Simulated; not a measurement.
Reactions of C$_{2}$H$_{10}$N$_{2}$Si, SMILES `CN[SiH](C)N`.

Computed with an electronic-structure code on PBE0-D4/def2-TZVP structures; ΔE is electronic, products minus reactants. CCSD(T)/CBS is the MP2 limit (def2-TZVPP, def2-QZVPP) plus CCSD(T) − MP2 in def2-TZVPP, frozen cores. This one scheme is used for every species. def2 core potentials past Kr. For Hf, Se outer-core shells are correlated without core-valence functions, which leaves a few kJ/mol of doubt a bond. Scalar relativity is left out up to krypton. Each species was taken in one conformer, which may not be the lowest. Close contacts that the SMILES don't draw, and that count in the energies: Al···F 2.03 Å in `N[SiH](F)[CH2][AlH2]`.

```tsv
reaction	CCSD(T)/CBS(def2) (eV)
`CN[SiH](C)N` → `CNN` + `C[SiH]`	5.30
`CN[SiH](C)N` + `N[SiH](F)[CH2][AlH2]` → `C[SiH](N)[CH2][AlH2]` + `CN[SiH](N)F`	?
`CN[SiH](C)N` + SiH₄ → `CN[SiH](N)[SiH3]` + CH₄	0.09
`CN[SiH](C)N` + NH₃ → `CN[SiH](N)N` + CH₄	?
`CN[SiH](C)N` + `[OH][Hf]([Cl])([Cl])[SeH]` → `C[SiH](N)[SeH]` + `C[NH][Hf]([OH])([Cl])[Cl]`	0.21
`CN[SiH](C)N` + `CC(F)BF` → `C[SiH](N)BF` + `CNC(C)F`	1.14
`CN[SiH](C)N` + H₂S → `CN[SiH](C)S` + NH₃	-0.05
`CN[SiH](C)N` + H–F → `CN[SiH](N)F` + CH₄	-1.73
```

Problem. Fill in the missing values. (An estimate is asked.)

Solution. The calculation gave: `CN[SiH](C)N` + `N[SiH](F)[CH2][AlH2]` → `C[SiH](N)[CH2][AlH2]` + `CN[SiH](N)F`: +0.22 eV; `CN[SiH](C)N` + NH₃ → `CN[SiH](N)N` + CH₄: -0.72 eV.

Largest T1 diagnostic: 0.014, for `C[NH][Hf]([OH])([Cl])[Cl]`.

Wall times of runs on species here (2 to 15 atoms): PBE0-D4/def2-TZVPP single point (20 runs), 0.15 to 7 s each on 2 to 4 threads, plus one NVIDIA H100 GPU for 2 of the runs; CCSD(T)/def2-TZVPP single point (20 runs), 0.25 s to 19 min each on 2 to 4 threads, plus one NVIDIA H100 GPU for 3 of the runs. They ran on various AMD EPYC, Arm Neoverse and Intel Xeon processors (where recorded). Some hosts and some GPUs were shared, so the times are rough. The program was a development build.
